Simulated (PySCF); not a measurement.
Constitutional and geometric isomers with formula C3H7N. Isolated molecules, 0 K electronic values unless said otherwise. One relaxed conformer stands for each flexible species; it need not be the lowest. Strings in code marks are SMILES.

Computed with PBE-D3(BJ)/def2-TZVP // PBE0-D3(BJ)/def2-TZVP (PySCF). 

A: `N/C=C/C`
B: `NC1CC1`
C: `C=CCN`
D: `C/C=N\C`
E: `C=NCC` (C–N–C–C torsion 121°)
F: `[H]/N=C\CC` (C–C–C–N torsion 122°)

Question: Pick the species with the highest HOMO–LUMO gap.

Answer: B (5.67 eV); next is C (4.89 eV).
